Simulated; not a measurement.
Reaction (ligand exchange at the Sn–C bond): `[CH3][SnH2][CH2]Cl` + `C=N` → `C=[N][SnH2][CH3]` + `CCl`

Gas-phase electronic energies from the program, PBE0-D4/def2-TZVP geometries. CBS: MP2 limit from def2 TZ/QZ plus the TZ coupled-cluster correction, frozen cores. This one scheme is used for every species. Functionals use def2-TZVPP. B3LYP here is the variant with VWN-RPA as its local correlation; programs differ in this. Elements past krypton have def2 core potentials. For Sn outer-core shells are correlated without core-valence functions, which leaves a few kJ/mol of doubt a bond. Each species was taken in one conformer, which may not be the lowest.

(1) Is it downhill or uphill in electronic energy at CCSD(T)/CBS, and by how much? (Best estimate.)

(2) What do these levels give: PBE-D4, r2SCAN-D4, PBE0-D4, B3LYP-D4, ωB97M-V, PBE, r2SCAN, PBE0, B3LYP, HF/def2-TZVPP, SCS-MP2/def2-TZVPP, HF/def2-QZVPP? (An estimate is asked.)

Largest T1 diagnostic among the species: 0.013.

Answers

(1) Computed: Downhill: ΔE = -16.9 kJ/mol.

(2) The calculation gave: PBE-D4 -18.9, r2SCAN-D4 -21.7, PBE0-D4 -17.4, B3LYP-D4 -22.0, ωB97M-V -17.0, PBE -20.4, r2SCAN -22.1, PBE0 -18.9, B3LYP -24.5, HF/def2-TZVPP -27.3, SCS-MP2/def2-TZVPP -20.6, HF/def2-QZVPP -28.2 kJ/mol.

In def2-TZVPP, CCSD(T) changes the Hartree–Fock value by +10.4 kJ/mol (the triples alone add −0.0 kJ/mol) and MP2 changes it by +8.7 kJ/mol.

Wall times of runs on species here (5 to 11 atoms): PBE-D4/def2-TZVPP single point (4 runs), 1.2 to 2.6 s each; r2SCAN-D4/def2-TZVPP single point (4 runs), 2.2 to 5 s each; PBE0-D4/def2-TZVP relaxation (4 runs), 6.5 to 48 s each; CCSD(T)/def2-TZVPP single point (4 runs), 2.5 s to 3.4 min each. They ran on 2 to 4 threads of Arm Neoverse V1 or Arm Neoverse V2 (where recorded). Some hosts were shared with other jobs. The program was a development build.
